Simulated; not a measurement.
CF3O2S, SMILES O=[S](=O)C(F)(F)F, multiplicity 2.

The structure is a stationary point at PBE0-D3(BJ)/def2-SVP. The isomer is the one that the SMILES or the coordinates give; other isomers of the formula were not compared.

Two levels are set side by side: PBE/def2-SVPD and CAM-B3LYP/def2-SVPD. Energy differences of separate SCF runs at the same geometry; the states with an electron removed or added have multiplicity 1 and 1. Differences are taken from unrounded values.

```csv
quantity,CAM-B3LYP
vertical ionisation energy (eV),11.20
vertical electron affinity (eV),3.12
```

Task: What does PBE give, and how far is it from CAM-B3LYP? (The exact figures need the calculation; the answer reports its results.)

Result: 
```
quantity                           PBE  PBE minus CAM-B3LYP
-------------------------------  -----  -------------------
vertical ionisation energy (eV)  10.44                -0.77
vertical electron affinity (eV)   2.63                -0.49
```
